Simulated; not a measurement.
`FCOC(F)(F)F`, relaxed with RKS PBE-D4/def2-SVP from a rough embedded geometry. The force threshold is 0.03 eV/Å; the program also tests the step.

The species carries charge 0 and has multiplicity 1.

Start:

```xyz
9

F     1.019   -0.916    1.982
C     0.319   -0.146    1.087
O     0.550   -0.669   -0.210
C    -0.306    0.100   -1.113
F     0.163    1.379   -1.094
F    -0.056   -0.414   -2.374
F    -1.573    0.016   -0.811
H    -0.767   -0.203    1.396
H     0.651    0.853    1.138
```

| step | energy (eV) | largest force (eV/Å) | largest move (Å) |
| --- | --- | --- | --- |
| 1 | -14994.5240 | 4.590 | 0.000 |
| 2 | -14994.8514 | 2.675 | 0.077 |
| 3 | -14994.9253 | 2.062 | 0.064 |
| 4 | -14994.9925 | 0.235 | 0.035 |
| 5 | -14994.9949 | 0.078 | 0.012 |
| 6 | -14994.9954 | 0.024 | 0.021 |
| 7 (rejected) | -14994.9819 | 0.603 | 0.198 |
| 8 | -14994.9965 | 0.046 | 0.051 |
| 9 | -14994.9981 | 0.102 | 0.066 |
| 10 (rejected) | -14994.9966 | 0.372 | 0.102 |
| 11 | -14994.9993 | 0.260 | 0.051 |
| 12 | -14995.0052 | 0.133 | 0.075 |
| 13 | -14995.0112 | 0.264 | 0.111 |
| 14 | -14995.0164 | 0.294 | 0.067 |
| 15 | -14995.0260 | 0.357 | 0.096 |
| 16 | -14995.0396 | 0.441 | 0.119 |
| 17 | -14995.0886 | 0.229 | 0.200 |
| 18 | -14995.1030 | 0.131 | 0.099 |
| 19 | -14995.1157 | 0.149 | 0.156 |
| 20 (rejected) | -14995.1149 | 0.220 | 0.104 |
| 21 | -14995.1185 | 0.044 | 0.052 |
| 22 | -14995.1189 | 0.091 | 0.054 |
| 23 | -14995.1192 | 0.010 | 0.011 |

End:

```xyz
9

F    -0.007   -1.134    1.682
C     0.454    0.022    1.121
O     0.734   -0.157   -0.251
C    -0.309   -0.006   -1.118
F    -0.832    1.243   -1.059
F     0.155   -0.219   -2.349
F    -1.316   -0.867   -0.871
H    -0.303    0.824    1.263
H     1.425    0.294    1.583
```

Hardware: 4 threads of an Arm Neoverse V1 on a shared host. Wall time 26 s, peak host memory 0.15 GiB.
